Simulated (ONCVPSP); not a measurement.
# How hard is this Fe (Z = 26) ONCV potential?

iron (Fe), optimised norm-conserving Vanderbilt (ONCV), made with ONCVPSP 4.0.1 (Wu-Cohen, scalar-relativistic). Core [Ne], reference 3s2 3p6 3d6 4s2. Waves: 3s+4s: rc 1.50 bohr, ncon 3, nbas 7, qcut 7.4 1/bohr, 3 projectors, debl 2 Ha; 3p: rc 0.90 bohr, ncon 3, nbas 7, qcut 7.8 1/bohr, 2 projectors, debl 1.4 Ha; 3d: rc 1.00 bohr, ncon 4, nbas 9, qcut 14.6 1/bohr, 2 projectors, debl 0.6 Ha. Local part: polynomial inside 0.75 bohr (lpopt 5, dvloc0 4 Ha). Core correction: Teter function, fcfact 3.2, rcfact 1.

In the p channel the program set the typed energies aside and used -2.204, 0.250 Ha.

Question: For each optimised wave give the share of its norm inside rc, the residual kinetic energy above qcut (Ha) and the cutoffs (Ha) for errors of 10, 1, 0.1 and 0.01 mHa per electron.

Answer:

```tsv
wave	norm inside rc	residual KE	10 mHa	1 mHa	0.1 mHa	0.01 mHa
3s	0.973	1.5e-06	9.6	12.4	14.7	22.4
4s	0.062	3.9e-06	6.8	9.8	19.1	25.3
s projector 3	0.132	3.6e-05	8.4	16.5	25.2	37.9
3p	0.606	1.2e-03	24.4	31.0	57.4	151.1
p projector 2	0.047	2.6e-04	19.4	26.6	34.0	82.6
3d	0.520	9.2e-06	69.9	84.5	95.4	106.6
d projector 2	0.051	1.3e-06	53.6	72.5	86.9	97.9
```

The occupied waves need 84 Ha and 95 Ha for 1 and 0.1 mHa.

Timing: the ONCVPSP run behind this needed 3.7 s on one thread (processor not recorded).
